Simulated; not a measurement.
Level of theory: frozen-core CCSD(T)/cc-pVDZ // B3LYP-D3(BJ)/def2-SVP. The restricted HF reference is unstable towards unrestricted orbitals.

Input:
```yaml
crystal:
  periodic: [false, false, false]
  atoms:
    - { symbol: C, position_ang: [-2.985271, 0.762008, -0.304831] }
    - { symbol: C, position_ang: [-1.606807, 0.984779, -0.317976] }
    - { symbol: C, position_ang: [-0.735695, -0.089248, -0.076715] }
    - { symbol: C, position_ang: [0.735695, 0.089247, -0.080357] }
    - { symbol: C, position_ang: [1.333348, 1.273852, 0.378006] }
    - { symbol: C, position_ang: [2.724728, 1.389946, 0.354607] }
    - { symbol: N, position_ang: [3.54003, 0.429442, -0.087297] }
    - { symbol: C, position_ang: [2.975888, -0.698404, -0.525785] }
    - { symbol: C, position_ang: [1.59701, -0.918371, -0.542329] }
    - { symbol: C, position_ang: [-1.323552, -1.340262, 0.16816] }
    - { symbol: C, position_ang: [-2.715345, -1.453551, 0.161874] }
    - { symbol: N, position_ang: [-3.54003, -0.429442, -0.069772] }
    - { symbol: H, position_ang: [-3.672973, 1.593181, -0.499304] }
    - { symbol: H, position_ang: [-1.218445, 1.980953, -0.538266] }
    - { symbol: H, position_ang: [0.725525, 2.090321, 0.772524] }
    - { symbol: H, position_ang: [3.200592, 2.308444, 0.717259] }
    - { symbol: H, position_ang: [3.655788, -1.476691, -0.891307] }
    - { symbol: H, position_ang: [1.200118, -1.85672, -0.934364] }
    - { symbol: H, position_ang: [-0.707198, -2.214554, 0.38596] }
    - { symbol: H, position_ang: [-3.183408, -2.424931, 0.359206] }
basis:
  gaussian: { orbitals: cc-pVDZ }
correlation:
  method: ccsd_t
```

Output:

```
Functional definition: HF
1938 factors; integrals over basis functions are off by at most 9.9e-4 eV
mean field evaluation 1: about -13389.4210 eV, gradient 4.1e1 eV
mean field evaluation 2: about -13390.0498 eV, gradient 4.1e1 eV
mean field evaluation 4: about -13395.3066 eV, gradient 7.6e0 eV
mean field evaluation 8: about -13395.4617 eV, gradient 4.0e-1 eV
mean field evaluation 16: about -13394.6686 eV, gradient 7.5e0 eV
mean field -13395.46282158 eV, -492.2741789223 hartree, gradient 6.5e-6 eV, S^2 0.000000; 0 other end points of the search recorded, 0 dependent functions left out; unrestricted orbitals would lower it
12 core orbitals not correlated
reference -13395.46282158 eV, -492.2741789223 hartree; 29, 29 occupied and 167, 167 virtual orbitals, 1938 factors
second order -43.85388796 eV of doubles, -0.00000000 eV of singles
cycle   1  -43.57449910 eV  change    2.8e-1 eV  update   1.7e-1
cycle   2  -44.90085899 eV  change    -1.3e0 eV  update   5.6e-2
cycle   3  -45.20865369 eV  change   -3.1e-1 eV  update   2.5e-2
cycle   4  -45.21024302 eV  change   -1.6e-3 eV  update   7.9e-3
cycle   5  -45.21211273 eV  change   -1.9e-3 eV  update   3.8e-3
cycle   6  -45.21398011 eV  change   -1.9e-3 eV  update   1.1e-3
cycle   7  -45.21344416 eV  change    5.4e-4 eV  update   4.2e-4
cycle   8  -45.21324493 eV  change    2.0e-4 eV  update   1.7e-4
cycle   9  -45.21326618 eV  change   -2.1e-5 eV  update   6.3e-5
perturbative correction -2.12658155 eV, -0.0781504306 hartree
Total energy: -13442.80266931 eV, -494.0138862382 hartree
```

Cost: about 16 core-minutes (a rough figure).
